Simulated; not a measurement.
## Molecular dynamics of C$_{2}$H$_{8}$N$_{2}$Si

The input (input.yaml):

```yaml
crystal:
  periodic: [false, false, false]
  atoms:
    - { symbol: "N", position_ang: [-1.971666, -0.032456, 0.248482] }
    - { symbol: C, position_ang: [-0.581583, -0.374809, -0.23522] }
    - { symbol: "N", position_ang: [0.107745, 0.672339, -1.046076] }
    - { symbol: C, position_ang: [1.528092, 0.207076, -0.78417] }
    - { symbol: Si, position_ang: [0.922233, -0.653942, 0.822551] }
    - { symbol: H, position_ang: [-2.12521, 0.554349, 1.111209] }
    - { symbol: H, position_ang: [-2.553394, 0.324289, -0.516333] }
    - { symbol: H, position_ang: [-1.832491, -1.143957, -0.016996] }
    - { symbol: H, position_ang: [0.004719, 1.585155, -0.553572] }
    - { symbol: H, position_ang: [2.237546, 1.041434, -0.718779] }
    - { symbol: H, position_ang: [1.85083, -0.47556, -1.581217] }
    - { symbol: H, position_ang: [1.355901, -2.026019, 1.273151] }
    - { symbol: H, position_ang: [1.077774, 0.2875, 2.011772] }
basis:
  gaussian: { orbitals: def2-mTZVP }
hamiltonian:
  xc: pbe
md:
  timestep: 0.5
  n_steps: 200
  ensemble: nve
  temperature: 100.0
  initial_velocities: maxwell_boltzmann
  seed: 10800
```

Run as:

```bash
$ dft run input.yaml --threads 2 --pin off --max-ram 3072MiB --backend cpu --events-out ev --progress --plain --runs-dir out
```

It starts at the highest image of a converged band. Of that band: Neighbouring images differ by up to 1.4 eV, so the band resolves the path poorly. A vibrational analysis at the climbing image gives one clearly imaginary mode, 1493i cm⁻¹: a first-order saddle point.

Output, in part (one step line in 4, the closing report, with atoms numbered from 0):

```
md step     0: t =     0.00 fs  T =   100.0 K  F+E_penalty+E_count = -13048.11517941 eV  E_kin = 0.142186 eV  conserved = -13047.97299341 eV  (31 SCF iters)
md step     4: t =     2.00 fs  T =    70.0 K  F+E_penalty+E_count = -13048.07160264 eV  E_kin = 0.099462 eV  conserved = -13047.97214095 eV  (33 SCF iters)
md step     8: t =     4.00 fs  T =    77.6 K  F+E_penalty+E_count = -13048.08263810 eV  E_kin = 0.110354 eV  conserved = -13047.97228402 eV  (33 SCF iters)
md step    12: t =     6.00 fs  T =   132.9 K  F+E_penalty+E_count = -13048.16085094 eV  E_kin = 0.188979 eV  conserved = -13047.97187235 eV  (33 SCF iters)
md step    16: t =     8.00 fs  T =   318.1 K  F+E_penalty+E_count = -13048.42247133 eV  E_kin = 0.452314 eV  conserved = -13047.97015696 eV  (33 SCF iters)
md step    20: t =    10.00 fs  T =   906.4 K  F+E_penalty+E_count = -13049.25914428 eV  E_kin = 1.288736 eV  conserved = -13047.97040833 eV  (31 SCF iters)
md step    24: t =    12.00 fs  T =  1863.3 K  F+E_penalty+E_count = -13050.62611763 eV  E_kin = 2.649285 eV  conserved = -13047.97683233 eV  (30 SCF iters)
md step    28: t =    14.00 fs  T =  2370.4 K  F+E_penalty+E_count = -13051.35282690 eV  E_kin = 3.370443 eV  conserved = -13047.98238348 eV  (31 SCF iters)
md step    32: t =    16.00 fs  T =  1801.1 K  F+E_penalty+E_count = -13050.53709124 eV  E_kin = 2.560943 eV  conserved = -13047.97614869 eV  (31 SCF iters)
md step    36: t =    18.00 fs  T =   896.9 K  F+E_penalty+E_count = -13049.24668562 eV  E_kin = 1.275250 eV  conserved = -13047.97143591 eV  (32 SCF iters)
md step    40: t =    20.00 fs  T =   362.6 K  F+E_penalty+E_count = -13048.48662673 eV  E_kin = 0.515629 eV  conserved = -13047.97099818 eV  (32 SCF iters)
md step    44: t =    22.00 fs  T =   310.8 K  F+E_penalty+E_count = -13048.41272688 eV  E_kin = 0.441907 eV  conserved = -13047.97081960 eV  (32 SCF iters)
md step    48: t =    24.00 fs  T =   776.7 K  F+E_penalty+E_count = -13049.07528041 eV  E_kin = 1.104330 eV  conserved = -13047.97095089 eV  (31 SCF iters)
md step    52: t =    26.00 fs  T =  1574.2 K  F+E_penalty+E_count = -13050.22261515 eV  E_kin = 2.238249 eV  conserved = -13047.98436625 eV  (31 SCF iters)
md step    56: t =    28.00 fs  T =  1798.9 K  F+E_penalty+E_count = -13050.52728436 eV  E_kin = 2.557796 eV  conserved = -13047.96948855 eV  (31 SCF iters)
md step    60: t =    30.00 fs  T =  1913.0 K  F+E_penalty+E_count = -13050.70199917 eV  E_kin = 2.720081 eV  conserved = -13047.98191820 eV  (31 SCF iters)
md step    64: t =    32.00 fs  T =  1035.5 K  F+E_penalty+E_count = -13049.44290725 eV  E_kin = 1.472390 eV  conserved = -13047.97051754 eV  (32 SCF iters)
md step    68: t =    34.00 fs  T =   583.6 K  F+E_penalty+E_count = -13048.80139668 eV  E_kin = 0.829803 eV  conserved = -13047.97159417 eV  (34 SCF iters)
md step    72: t =    36.00 fs  T =   504.3 K  F+E_penalty+E_count = -13048.68934549 eV  E_kin = 0.717021 eV  conserved = -13047.97232492 eV  (34 SCF iters)
md step    76: t =    38.00 fs  T =   665.3 K  F+E_penalty+E_count = -13048.91825028 eV  E_kin = 0.945927 eV  conserved = -13047.97232306 eV  (34 SCF iters)
md step    80: t =    40.00 fs  T =  1087.7 K  F+E_penalty+E_count = -13049.51843208 eV  E_kin = 1.546583 eV  conserved = -13047.97184871 eV  (32 SCF iters)
md step    84: t =    42.00 fs  T =  1633.7 K  F+E_penalty+E_count = -13050.31453357 eV  E_kin = 2.322874 eV  conserved = -13047.99165916 eV  (31 SCF iters)
md step    88: t =    44.00 fs  T =  1181.1 K  F+E_penalty+E_count = -13049.63437665 eV  E_kin = 1.679390 eV  conserved = -13047.95498638 eV  (31 SCF iters)
md step    92: t =    46.00 fs  T =  1876.3 K  F+E_penalty+E_count = -13050.65324994 eV  E_kin = 2.667792 eV  conserved = -13047.98545799 eV  (32 SCF iters)
md step    96: t =    48.00 fs  T =  1227.7 K  F+E_penalty+E_count = -13049.71704703 eV  E_kin = 1.745591 eV  conserved = -13047.97145611 eV  (31 SCF iters)
md step   100: t =    50.00 fs  T =   873.6 K  F+E_penalty+E_count = -13049.21490001 eV  E_kin = 1.242140 eV  conserved = -13047.97276031 eV  (32 SCF iters)
md step   104: t =    52.00 fs  T =   740.8 K  F+E_penalty+E_count = -13049.02612480 eV  E_kin = 1.053309 eV  conserved = -13047.97281590 eV  (31 SCF iters)
md step   108: t =    54.00 fs  T =   793.5 K  F+E_penalty+E_count = -13049.09983084 eV  E_kin = 1.128309 eV  conserved = -13047.97152143 eV  (32 SCF iters)
md step   112: t =    56.00 fs  T =  1199.5 K  F+E_penalty+E_count = -13049.67932961 eV  E_kin = 1.705498 eV  conserved = -13047.97383206 eV  (30 SCF iters)
md step   116: t =    58.00 fs  T =  1278.2 K  F+E_penalty+E_count = -13049.81555072 eV  E_kin = 1.817431 eV  conserved = -13047.99811971 eV  (30 SCF iters)
md step   120: t =    60.00 fs  T =  1092.6 K  F+E_penalty+E_count = -13049.53767835 eV  E_kin = 1.553547 eV  conserved = -13047.98413118 eV  (32 SCF iters)
md step   124: t =    62.00 fs  T =  1597.7 K  F+E_penalty+E_count = -13050.24990841 eV  E_kin = 2.271729 eV  conserved = -13047.97817946 eV  (32 SCF iters)
md step   128: t =    64.00 fs  T =  1167.4 K  F+E_penalty+E_count = -13049.63234353 eV  E_kin = 1.659942 eV  conserved = -13047.97240128 eV  (32 SCF iters)
md step   132: t =    66.00 fs  T =   985.3 K  F+E_penalty+E_count = -13049.37396851 eV  E_kin = 1.400895 eV  conserved = -13047.97307317 eV  (34 SCF iters)
md step   136: t =    68.00 fs  T =  1010.8 K  F+E_penalty+E_count = -13049.41003681 eV  E_kin = 1.437172 eV  conserved = -13047.97286509 eV  (33 SCF iters)
md step   140: t =    70.00 fs  T =  1270.0 K  F+E_penalty+E_count = -13049.77967259 eV  E_kin = 1.805819 eV  conserved = -13047.97385322 eV  (31 SCF iters)
md step   144: t =    72.00 fs  T =  1421.3 K  F+E_penalty+E_count = -13050.01442858 eV  E_kin = 2.020870 eV  conserved = -13047.99355874 eV  (30 SCF iters)
md step   148: t =    74.00 fs  T =   622.3 K  F+E_penalty+E_count = -13048.83978599 eV  E_kin = 0.884836 eV  conserved = -13047.95495013 eV  (32 SCF iters)
md step   152: t =    76.00 fs  T =  1526.6 K  F+E_penalty+E_count = -13050.15525241 eV  E_kin = 2.170582 eV  conserved = -13047.98467048 eV  (32 SCF iters)
md step   156: t =    78.00 fs  T =  1262.0 K  F+E_penalty+E_count = -13049.76757813 eV  E_kin = 1.794320 eV  conserved = -13047.97325795 eV  (33 SCF iters)
md step   160: t =    80.00 fs  T =  1109.2 K  F+E_penalty+E_count = -13049.55067249 eV  E_kin = 1.577120 eV  conserved = -13047.97355214 eV  (31 SCF iters)
md step   164: t =    82.00 fs  T =  1129.7 K  F+E_penalty+E_count = -13049.57857184 eV  E_kin = 1.606292 eV  conserved = -13047.97228007 eV  (31 SCF iters)
md step   168: t =    84.00 fs  T =  1442.4 K  F+E_penalty+E_count = -13050.02637999 eV  E_kin = 2.050866 eV  conserved = -13047.97551365 eV  (30 SCF iters)
md step   172: t =    86.00 fs  T =  1299.0 K  F+E_penalty+E_count = -13049.83912715 eV  E_kin = 1.846940 eV  conserved = -13047.99218703 eV  (32 SCF iters)
md step   176: t =    88.00 fs  T =   907.3 K  F+E_penalty+E_count = -13049.26982654 eV  E_kin = 1.290113 eV  conserved = -13047.97971363 eV  (32 SCF iters)
md step   180: t =    90.00 fs  T =  1201.5 K  F+E_penalty+E_count = -13049.68525842 eV  E_kin = 1.708296 eV  conserved = -13047.97696218 eV  (32 SCF iters)
md step   184: t =    92.00 fs  T =   915.6 K  F+E_penalty+E_count = -13049.27382267 eV  E_kin = 1.301814 eV  conserved = -13047.97200888 eV  (32 SCF iters)
md step   188: t =    94.00 fs  T =   965.3 K  F+E_penalty+E_count = -13049.34596576 eV  E_kin = 1.372522 eV  conserved = -13047.97344363 eV  (32 SCF iters)
md step   192: t =    96.00 fs  T =  1219.4 K  F+E_penalty+E_count = -13049.70672696 eV  E_kin = 1.733801 eV  conserved = -13047.97292548 eV  (32 SCF iters)
md step   196: t =    98.00 fs  T =  1710.3 K  F+E_penalty+E_count = -13050.40985922 eV  E_kin = 2.431843 eV  conserved = -13047.97801636 eV  (31 SCF iters)
md step   200: t =   100.00 fs  T =  1459.7 K  F+E_penalty+E_count = -13050.06309766 eV  E_kin = 2.075515 eV  conserved = -13047.98758313 eV  (31 SCF iters)
Total energy: -13050.06314232 eV, -479.5809748299 hartree
Atom 0 at    -1.904431     0.009656     0.400098 Å, force    -1.251191    -0.086320    -3.154375 eV/Å
Atom 1 at    -0.728761    -0.355662    -0.302342 Å, force     4.960199     2.709751     5.857572 eV/Å
Atom 2 at     0.154918     0.565003    -1.117237 Å, force    -1.523311     1.827398    -0.068833 eV/Å
Atom 3 at     1.558002     0.265655    -0.733691 Å, force     0.016428    -1.582875    -0.484399 eV/Å
Atom 4 at     0.875400    -0.658051     0.820277 Å, force    -0.148482    -0.295166    -0.690626 eV/Å
Atom 5 at    -1.977337     0.746363     1.095435 Å, force     0.955286     0.387590     0.066779 eV/Å
Atom 6 at    -2.282567     0.344526    -0.507243 Å, force    -2.177777     0.566879     1.012679 eV/Å
Atom 7 at    -0.789823    -1.192383    -0.773154 Å, force    -1.558022    -5.374753    -3.507441 eV/Å
Atom 8 at    -0.167108     1.451067    -0.717244 Å, force     0.565483     0.742905    -0.350013 eV/Å
Atom 9 at     2.284007     1.062725    -0.603500 Å, force    -0.170227     0.711961    -0.027537 eV/Å
Atom 10 at     1.946087    -0.359902    -1.590873 Å, force     0.086201     0.136496     0.990820 eV/Å
Atom 11 at     1.406710    -2.013465     1.224284 Å, force     0.019266     0.027726     0.135015 eV/Å
Atom 12 at     0.708095     0.202928     2.025223 Å, force     0.226147     0.228406     0.220360 eV/Å
Dipole moment:     0.041578     0.299615     0.111052 e Å
```

The run went to its last step. The conserved energy stayed within 2 meV per atom of its start (net change -1.1 meV per atom), so there is no drift, though single steps change it by up to 31 meV in the whole system, a sign of fast motions only just resolved. The system heated up, since it started high on the potential surface and ran downhill. A run of 0.1 ps of so small a system gives no equilibrium averages. The orbitals stay closed-shell, which can raise the energy where a bond breaks towards radicals; this wasn't checked here.

The step under study would form N1–H8 and break C2–H8. These pairs go: N1–H8 1.15 → 2.02 Å, C2–H8 1.48 → 0.96 Å. In the last frame they stand as before the step (other bonds may differ from the relaxed reactants and products). These pairs come and go: their bonding changes 14 times, last at 98 of 100 fs, so the outcome isn't settled. It ends as one piece, C2H8N2Si. Pairs count as bonded within 1.25 times the sum of covalent radii (0.12 Å more for H–H).

Last frame:

```xyz
13
Properties=species:S:1:pos:R:3
N -1.904 0.010 0.400
C -0.729 -0.356 -0.302
N 0.155 0.565 -1.117
C 1.558 0.266 -0.734
Si 0.875 -0.658 0.820
H -1.977 0.746 1.095
H -2.283 0.344 -0.507
H -0.790 -1.192 -0.773
H -0.167 1.451 -0.717
H 2.284 1.063 -0.604
H 1.946 -0.360 -1.591
H 1.407 -2.014 1.224
H 0.708 0.203 2.025
```

Run time: 7.9 min on 2 threads of Arm Neoverse V2, on a shared host, peak memory 0.17 GiB.
